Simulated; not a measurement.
Ho2+, 65 electrons, occupied as [Kr] 4d10 4f11 5s1.5 5p6 5d0.5 (fractional occupations, a model configuration).

Method: scalar-relativistic Kohn-Sham, LDA (Slater exchange, VWN5 correlation), spin-polarised, spherical densities, finite nucleus; open shells are filled with parallel spins first (spin-orbit coupling, left out, can overturn this in heavy ions); Fermi nuclear charge, rms radius 5.2022 fm; computed with a radial shooting solver on a logarithmic mesh with Libxc functionals.

Energy parts (hartree):
total: -12605.5664
kinetic: 13626.5906
electron-nucleus: -30859.2783
Hartree: 4888.9622
exchange-correlation: -261.8409

Orbitals (lengths in bohr, moments of r in powers of bohr; <r^-3> diverges for s and p1/2; r(max) is where P^2 peaks; r(90%) holds 90 % of the orbital's charge):
orbital  occ.  eigenvalue (hartree)   r(max)      <r^4>  r(90%)  <r^-3>
1s up       1             -2037.884  0.01313  9.278e-07  0.0376       -
1s down     1             -2037.881  0.01313  9.278e-07  0.0376       -
2s up       1             -341.4205  0.07468  0.0001450   0.136       -
2s down     1             -341.4166  0.07468  0.0001450   0.136       -
2p up       3             -302.7155  0.06062  0.0001096   0.127   13530
2p down     3             -302.7122  0.06062  0.0001096   0.127   13530
3s up       1             -76.70966   0.2115   0.005521   0.337       -
3s down     1             -76.66172   0.2114   0.005514   0.337       -
3p up       3             -64.87722   0.2079   0.005812   0.343    2895
3p down     3             -64.82953   0.2078   0.005803   0.343    2898
3d up       5             -49.81330   0.1695   0.004575   0.324   386.3
3d down     5             -49.77565   0.1695   0.004564   0.323   386.7
4s up       1             -15.64806   0.4839     0.1351   0.746       -
4s down     1             -15.54943   0.4839     0.1351   0.746       -
4p up       3             -11.75171   0.5056     0.1785   0.802   653.7
4p down     3             -11.65413   0.5056     0.1786   0.802   653.2
4d up       5              -6.48393   0.5230     0.2802   0.898   73.01
4d down     5              -6.38737   0.5230     0.2812   0.899   72.91
4f up       7              -0.75806   0.5227      2.494    1.43   9.964
4f down     4              -0.66853   0.5237      2.965    1.48   9.794
5s up       1              -2.48013    1.130      4.850    1.83       -
5s down   0.5              -2.41327    1.134      4.984    1.84       -
5p up       3              -1.56221    1.289      9.939    2.19   85.20
5p down     3              -1.50695    1.297      10.38    2.22   82.93
5d up     0.5              -0.55140    1.854      72.06    3.62   3.991
5d down     0              -0.52007    1.893      80.96    3.72   3.705

The highest occupied level is 5d up at -15.004 eV. Spin moment in Bohr magnetons: 4. The density falls to 0.001 e/bohr^3 at r = 3.52 bohr. Summed over all electrons, <r^2> = 39.30 bohr^2, which gives a Langevin (diamagnetic) susceptibility term of -31.1 x 10^-6 cm^3/mol. The electron density at the nucleus is 8.436e+05 e/bohr^3 (large components only).

The calculation behind this took 0.38 s on one thread (processor not recorded).
